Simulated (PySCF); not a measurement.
Record of a relaxation.

C₇H₄Cl₂O₂.
SMILES with atom numbers: `[O:1]=[C:2]1[CH:3]=[CH:4][CH:5]=[C:6]([CH:7]([Cl:8])[Cl:9])[C:10]1=[O:11]` (hydrogens: H12 on C3; H13 on C4; H14 on C5; H15 on C7)

Computed by this run: PBE0-D3(BJ)/def2-SVP geometry optimisation, gas phase in PySCF; density fitting, grid level 1; the optimiser is geomeTRIC in internal coordinates, started from a GFN2-xTB structure with every atom displaced at random (about 0.01 Å). 12 of its 17 geometries are shown. The frame can shift and turn from step to step; on so coarse a grid that alone can change the energy by a few meV, and forces under 0.02 eV/Å are noise.

Step 0: E = -36424.8327 eV, largest atomic force 3.362 eV/Å
```
atom  x, y, z in Å  |  force x, y, z in eV/Å
O1     -2.354    1.928   -0.652   -1.887   2.517  -0.765
C2     -1.650    1.027   -0.379    1.567  -2.069   0.673
C3     -2.146   -0.322   -0.095    2.471  -0.651   0.379
C4     -1.249   -1.316    0.215   -3.314   0.390  -0.407
C5      0.137   -1.125    0.268    1.125   1.116  -0.038
C6      0.704    0.084    0.031    0.696  -0.273   0.151
C7      2.192    0.299    0.093   -0.477  -0.534   0.286
Cl8     2.813   -0.053    1.724    0.011   0.115   0.215
Cl9     3.013   -0.735   -1.074    0.239  -0.168  -0.433
C10    -0.121    1.252   -0.302   -0.079  -0.199  -0.090
O11     0.341    2.342   -0.530    0.095   0.271  -0.015
H12    -3.190   -0.464   -0.126   -1.490  -0.313  -0.051
H13    -1.684   -2.300    0.419    0.280  -0.090   0.058
H14     0.748   -1.962    0.538    0.650  -0.617   0.136
H15     2.431    1.328   -0.137    0.112   0.506  -0.098
```

Step 1: E = -36425.0033 eV, largest atomic force 0.750 eV/Å
```
atom  x, y, z in Å  |  force x, y, z in eV/Å
O1     -0.059    1.052   -1.179    0.404  -0.551   0.084
C2      0.650    0.113   -0.875   -0.351   0.611  -0.139
C3      0.125   -1.202   -0.501   -0.683  -0.035   0.199
C4      0.934   -2.139    0.025    0.713   0.014  -0.232
C5      2.384   -1.945    0.104   -0.233  -0.399   0.038
C6      2.997   -0.814   -0.297   -0.053   0.158  -0.042
C7      4.477   -0.610   -0.256    0.196   0.084  -0.188
Cl8     5.136   -0.906    1.369    0.016  -0.058  -0.039
Cl9     5.302   -1.637   -1.486   -0.171   0.165   0.245
C10     2.184    0.315   -0.811    0.089   0.017   0.054
O11     2.666    1.369   -1.148   -0.007   0.000  -0.053
H12    -0.965   -1.349   -0.577    0.319   0.086  -0.017
H13     0.544   -3.099    0.361   -0.122  -0.088   0.057
H14     2.998   -2.777    0.474   -0.100   0.131   0.032
H15     4.708    0.433   -0.516   -0.016  -0.135   0.001
```

Step 3: E = -36425.0205 eV, largest atomic force 0.434 eV/Å
```
atom  x, y, z in Å  |  force x, y, z in eV/Å
O1     -0.048    1.030   -1.234   -0.261   0.060  -0.044
C2      0.644    0.117   -0.862    0.348  -0.150   0.074
C3      0.125   -1.195   -0.440   -0.039  -0.103  -0.026
C4      0.951   -2.170    0.001   -0.134   0.412  -0.027
C5      2.382   -1.951    0.085    0.245  -0.040   0.071
C6      2.992   -0.802   -0.291   -0.128   0.016   0.029
C7      4.474   -0.589   -0.245   -0.077  -0.174   0.034
Cl8     5.144   -0.955    1.361   -0.003   0.027   0.061
Cl9     5.270   -1.583   -1.488    0.087  -0.056  -0.136
C10     2.182    0.319   -0.818    0.017  -0.105  -0.032
O11     2.664    1.354   -1.209    0.002   0.021   0.029
H12    -0.951   -1.329   -0.505   -0.243  -0.033   0.008
H13     0.548   -3.135    0.331    0.076   0.110  -0.084
H14     2.994   -2.762    0.482    0.123  -0.085   0.017
H15     4.710    0.453   -0.481   -0.014   0.099   0.028
```

Step 4: E = -36425.0329 eV, largest atomic force 0.067 eV/Å
```
atom  x, y, z in Å  |  force x, y, z in eV/Å
O1     -0.062    1.021   -1.232   -0.005   0.050  -0.037
C2      0.643    0.113   -0.866   -0.011  -0.045   0.021
C3      0.115   -1.193   -0.444    0.066  -0.013   0.008
C4      0.952   -2.151    0.007   -0.043   0.015  -0.001
C5      2.390   -1.952    0.089    0.033  -0.003   0.019
C6      2.995   -0.805   -0.292   -0.017  -0.001  -0.001
C7      4.477   -0.594   -0.247   -0.017  -0.024  -0.018
Cl8     5.144   -0.952    1.364   -0.001  -0.005   0.002
Cl9     5.285   -1.581   -1.496    0.002   0.007  -0.007
C10     2.181    0.313   -0.820    0.001  -0.009  -0.007
O11     2.662    1.353   -1.202   -0.005   0.015   0.003
H12    -0.965   -1.334   -0.506   -0.037  -0.003   0.007
H13     0.554   -3.116    0.332    0.016   0.007  -0.008
H14     3.002   -2.769    0.478    0.017  -0.012   0.007
H15     4.707    0.452   -0.477    0.002   0.019   0.012
```

Step 6: E = -36425.0347 eV, largest atomic force 0.050 eV/Å
```
atom  x, y, z in Å  |  force x, y, z in eV/Å
O1     -0.066    0.998   -1.270   -0.008  -0.028   0.008
C2      0.636    0.100   -0.874    0.018   0.008  -0.007
C3      0.116   -1.202   -0.433   -0.039   0.030  -0.007
C4      0.959   -2.152    0.022    0.012  -0.036   0.000
C5      2.398   -1.951    0.098   -0.013   0.026   0.014
C6      2.994   -0.802   -0.289    0.020  -0.012  -0.018
C7      4.474   -0.583   -0.251    0.011   0.028   0.021
Cl8     5.155   -0.984    1.343    0.011  -0.008  -0.008
Cl9     5.278   -1.525   -1.537   -0.009   0.009  -0.007
C10     2.173    0.310   -0.820   -0.007   0.008  -0.032
O11     2.649    1.352   -1.202   -0.004  -0.010   0.021
H12    -0.966   -1.349   -0.488    0.036   0.000   0.003
H13     0.567   -3.118    0.350   -0.008  -0.014   0.014
H14     3.017   -2.764    0.490   -0.018   0.014  -0.007
H15     4.696    0.472   -0.451   -0.003  -0.015   0.007
```

Step 7: E = -36425.0368 eV, largest atomic force 0.055 eV/Å
```
atom  x, y, z in Å  |  force x, y, z in eV/Å
O1     -0.080    0.961   -1.305    0.031   0.003   0.013
C2      0.631    0.081   -0.884   -0.038   0.017  -0.025
C3      0.118   -1.216   -0.424   -0.024  -0.021   0.012
C4      0.966   -2.158    0.038    0.033  -0.001  -0.011
C5      2.404   -1.945    0.109   -0.004  -0.009   0.037
C6      2.994   -0.795   -0.285    0.003   0.002  -0.032
C7      4.473   -0.567   -0.255    0.006   0.022   0.050
Cl8     5.179   -1.019    1.315    0.003  -0.003  -0.024
Cl9     5.264   -1.457   -1.584   -0.002   0.001  -0.020
C10     2.166    0.309   -0.821   -0.018   0.001  -0.028
O11     2.633    1.357   -1.200   -0.010  -0.014   0.018
H12    -0.963   -1.369   -0.476    0.044   0.008  -0.006
H13     0.582   -3.124    0.376   -0.004  -0.007   0.013
H14     3.029   -2.750    0.507   -0.014   0.010  -0.005
H15     4.686    0.495   -0.422   -0.005  -0.012   0.008
```

Step 9: E = -36425.0441 eV, largest atomic force 0.098 eV/Å
```
atom  x, y, z in Å  |  force x, y, z in eV/Å
O1     -0.121    0.845   -1.396    0.050   0.031   0.020
C2      0.611    0.014   -0.914   -0.083   0.039  -0.036
C3      0.127   -1.275   -0.402    0.018  -0.062   0.025
C4      0.997   -2.179    0.094    0.041   0.041  -0.008
C5      2.430   -1.926    0.154    0.006  -0.033   0.056
C6      2.992   -0.774   -0.273   -0.023   0.009  -0.035
C7      4.465   -0.507   -0.275   -0.005  -0.001   0.072
Cl8     5.268   -1.123    1.188   -0.008   0.003  -0.032
Cl9     5.198   -1.208   -1.743    0.012  -0.007  -0.039
C10     2.134    0.299   -0.826   -0.014  -0.020  -0.014
O11     2.568    1.365   -1.190   -0.014  -0.014  -0.001
H12    -0.949   -1.457   -0.450    0.013   0.009  -0.015
H13     0.638   -3.141    0.469    0.002   0.005  -0.001
H14     3.075   -2.701    0.578    0.007  -0.003  -0.003
H15     4.647    0.572   -0.328   -0.003   0.003   0.011
```

Step 10: E = -36425.0494 eV, largest atomic force 0.059 eV/Å
```
atom  x, y, z in Å  |  force x, y, z in eV/Å
O1     -0.152    0.759   -1.444    0.022   0.013   0.019
C2      0.592   -0.042   -0.931   -0.043   0.019  -0.015
C3      0.138   -1.329   -0.385    0.041  -0.040   0.013
C4      1.028   -2.196    0.140    0.006   0.040   0.005
C5      2.454   -1.912    0.196    0.015  -0.013   0.037
C6      2.991   -0.760   -0.264   -0.024  -0.010  -0.018
C7      4.456   -0.456   -0.293   -0.010  -0.021   0.023
Cl8     5.347   -1.193    1.053   -0.022   0.006  -0.011
Cl9     5.125   -0.988   -1.864    0.009   0.002  -0.029
C10     2.105    0.284   -0.831    0.005  -0.005   0.007
O11     2.511    1.363   -1.187    0.001   0.003  -0.022
H12    -0.932   -1.539   -0.436   -0.025  -0.004  -0.008
H13     0.688   -3.154    0.544    0.006   0.010  -0.013
H14     3.115   -2.660    0.640    0.018  -0.014  -0.003
H15     4.614    0.627   -0.251    0.002   0.014   0.014
```

Step 12: E = -36425.0507 eV, largest atomic force 0.030 eV/Å
```
atom  x, y, z in Å  |  force x, y, z in eV/Å
O1     -0.175    0.726   -1.439   -0.010   0.000   0.012
C2      0.579   -0.067   -0.929    0.006  -0.002   0.008
C3      0.144   -1.355   -0.371    0.010  -0.001  -0.007
C4      1.046   -2.205    0.163   -0.009   0.000   0.002
C5      2.470   -1.906    0.211   -0.004   0.004  -0.014
C6      2.990   -0.756   -0.270   -0.002   0.003   0.013
C7      4.450   -0.431   -0.307   -0.005   0.000  -0.029
Cl8     5.372   -1.216    0.987    0.011  -0.007   0.013
Cl9     5.098   -0.879   -1.914   -0.003   0.007   0.010
C10     2.089    0.274   -0.840    0.012  -0.006   0.008
O11     2.483    1.354   -1.206    0.004   0.001  -0.015
H12    -0.923   -1.581   -0.418   -0.015  -0.005   0.001
H13     0.718   -3.162    0.578    0.002   0.002  -0.006
H14     3.142   -2.644    0.658    0.006  -0.001   0.004
H15     4.597    0.652   -0.216   -0.002   0.004  -0.002
```

Step 13: E = -36425.0510 eV, largest atomic force 0.026 eV/Å
```
atom  x, y, z in Å  |  force x, y, z in eV/Å
O1     -0.178    0.742   -1.410   -0.013   0.005   0.007
C2      0.578   -0.060   -0.919    0.010  -0.012   0.012
C3      0.143   -1.353   -0.371    0.008   0.004  -0.008
C4      1.046   -2.206    0.157   -0.012  -0.001   0.004
C5      2.470   -1.909    0.205    0.003  -0.003  -0.018
C6      2.990   -0.758   -0.274   -0.002   0.009   0.025
C7      4.450   -0.433   -0.308    0.000  -0.001  -0.025
Cl8     5.366   -1.200    1.002    0.001  -0.005   0.004
Cl9     5.109   -0.902   -1.905   -0.005   0.006   0.007
C10     2.091    0.273   -0.843    0.010  -0.006   0.002
O11     2.487    1.350   -1.217    0.003   0.003  -0.010
H12    -0.924   -1.577   -0.416   -0.011  -0.004   0.003
H13     0.717   -3.165    0.567    0.004  -0.001  -0.005
H14     3.141   -2.648    0.650    0.006   0.000   0.005
H15     4.596    0.650   -0.231    0.001   0.005  -0.001
```

Step 15: E = -36425.0509 eV, largest atomic force 0.026 eV/Å
```
atom  x, y, z in Å  |  force x, y, z in eV/Å
O1     -0.208    0.756   -1.319   -0.006   0.007  -0.006
C2      0.564   -0.061   -0.880    0.012  -0.015   0.009
C3      0.146   -1.368   -0.353   -0.005   0.008  -0.002
C4      1.060   -2.220    0.154   -0.005  -0.004   0.001
C5      2.482   -1.911    0.195    0.007  -0.008  -0.014
C6      2.990   -0.755   -0.284    0.001   0.011   0.023
C7      4.448   -0.419   -0.327    0.005   0.001  -0.006
Cl8     5.374   -1.173    0.984   -0.007   0.000  -0.006
Cl9     5.106   -0.888   -1.923   -0.005   0.001  -0.004
C10     2.080    0.269   -0.849   -0.005   0.001  -0.004
O11     2.470    1.337   -1.253   -0.001   0.003   0.007
H12    -0.921   -1.598   -0.388    0.006   0.000   0.004
H13     0.743   -3.187    0.554    0.003  -0.004   0.001
H14     3.162   -2.646    0.633   -0.001   0.001  -0.003
H15     4.585    0.666   -0.255    0.001  -0.001  -0.001
```

Step 16: E = -36425.0510 eV, largest atomic force under 0.02 eV/Å
```
atom  x, y, z in Å  |  force x, y, z in eV/Å
O1     -0.215    0.750   -1.310    0.001   0.001  -0.001
C2      0.561   -0.065   -0.873   -0.002   0.001   0.000
C3      0.148   -1.374   -0.347   -0.003  -0.001   0.004
C4      1.065   -2.224    0.157    0.005  -0.001  -0.002
C5      2.487   -1.911    0.194    0.002  -0.004  -0.004
C6      2.990   -0.752   -0.284   -0.002   0.004   0.007
C7      4.446   -0.412   -0.334    0.004  -0.002   0.004
Cl8     5.381   -1.173    0.968   -0.001   0.002  -0.006
Cl9     5.094   -0.873   -1.937    0.001  -0.001  -0.007
C10     2.075    0.270   -0.845   -0.008   0.002  -0.001
O11     2.461    1.340   -1.249   -0.002   0.002   0.009
H12    -0.919   -1.607   -0.379    0.006   0.001   0.002
H13     0.753   -3.193    0.555    0.001  -0.001   0.001
H14     3.171   -2.644    0.629   -0.001  -0.001  -0.006
H15     4.583    0.672   -0.257    0.000  -0.001  -0.001
```

Q: Summarise the path.

A: The energy falls by 21.06 kJ/mol from step 0 to step 16; nine tenths of that is first reached at step 4. It rises by more than 0.2 meV at step 3. The largest force goes from 3.362 to under 0.02 eV/Å. Among the bonds C4–C5 changes most, from 1.400 to 1.456 Å; the atoms move by 0.334 Å rms after alignment.

Q: Follow the three bonds and two angles with the largest change from start to end.

A: 
```
step  E above end (kJ/mol)  largest force (eV/Å)  C4–C5 (Å)  C3–H12 (Å)  O1=C2 (Å)  C3–C4–H13 (°)  C5–C4–H13 (°)
   0                 21.06                 3.362      1.400       1.053      1.175          115.6          120.6
   1                  4.60                 0.750      1.465       1.102      1.215          121.3          117.0
   2                  2.55                 0.330      1.458       1.093      1.210          119.9          116.6
   3                  2.94                 0.434      1.451       1.086      1.204          120.6          118.6
   4                  1.74                 0.067      1.454       1.091      1.207          120.0          117.6
   5                  1.70                 0.056      1.454       1.092      1.207          120.0          117.5
   6                  1.57                 0.050      1.455       1.093      1.207          120.0          117.5
   7                  1.37                 0.055      1.455       1.093      1.207          120.1          117.5
   8                  1.09                 0.080      1.456       1.093      1.208          120.1          117.5
   9                  0.66                 0.098      1.456       1.092      1.208          120.2          117.5
  10                  0.15                 0.059      1.456       1.091      1.207          120.1          117.5
  11                  0.14                 0.043      1.456       1.092      1.207          120.0          117.4
  12                  0.02                 0.030      1.456       1.092      1.207          120.0          117.4
  13                  0.00                 0.026      1.455       1.092      1.207          120.0          117.4
  14                  0.01                 0.038      1.455       1.092      1.207          120.0          117.5
  15                  0.01                 0.026      1.456       1.092      1.207          120.0          117.5
  16                  0.00            under 0.02      1.456       1.092      1.207          120.0          117.4
```

What follows is the cost of the whole optimisation. The run took 5.7 min on one thread of an Arm Neoverse V1, no GPU, shared host with 32 logical CPUs at a one-minute load of 17, and the process peaked at 0.81 GiB of memory.
